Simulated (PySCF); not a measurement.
Delta-SCF ions had no search for a lower state. Excitations are Tamm–Dancoff values on a coarser integration grid. The basis has no diffuse functions, so Rydberg states are missing or too high.

## diborane(6), B2H6 (charge 0, multiplicity 1)

Calculation: PySCF 2.14.0 with PBE-D3(BJ)/def2-SVP // B3LYP-D3(BJ)/def2-SVP.

| Quantity | Value |
|---|---|
| HOMO | -7.73 eV |
| dipole moment | 0.00 D |
| LUMO | -1.99 eV |
| HOMO–LUMO gap | 5.75 eV |
| S1 excitation (TDA) | 5.92 eV |
| S1 oscillator strength | 0.000 |
| T1 excitation (TDA) | 5.43 eV |
| S1–T1 gap (TDA) | 0.49 eV |
| vertical ionisation energy (Delta-SCF) | 11.26 eV |
| adiabatic ionisation energy (no zero-point term) | 10.75 eV |
| hole reorganisation energy (four-point) | 1.316 eV |
| total energy | -53.1278 Ha |
| cost | about 30 core-seconds (a rough figure) |

Bonded distances (Å): B1–B2 1.776, B1–H3 1.328, B1–H4 1.328, B1–H5 1.201, B1–H6 1.201, B2–H3 1.328, B2–H4 1.328, B2–H7 1.201, B2–H8 1.201. Angles (°): B2–B1–H3 48.0, B2–B1–H4 48.0, B2–B1–H5 119.1, B2–B1–H6 119.1, H3–B1–H4 96.1, H3–B1–H5 109.0, H3–B1–H6 109.0, H4–B1–H5 109.0, H4–B1–H6 109.0, H5–B1–H6 121.9, B1–B2–H3 48.0, B1–B2–H4 48.0, B1–B2–H7 119.1, B1–B2–H8 119.1, H3–B2–H4 96.1, H3–B2–H7 109.0, H3–B2–H8 109.0, H4–B2–H7 109.0, H4–B2–H8 109.0, H7–B2–H8 121.9, B1–H3–B2 83.9, B1–H4–B2 83.9.
Charge 0, spin multiplicity 1.
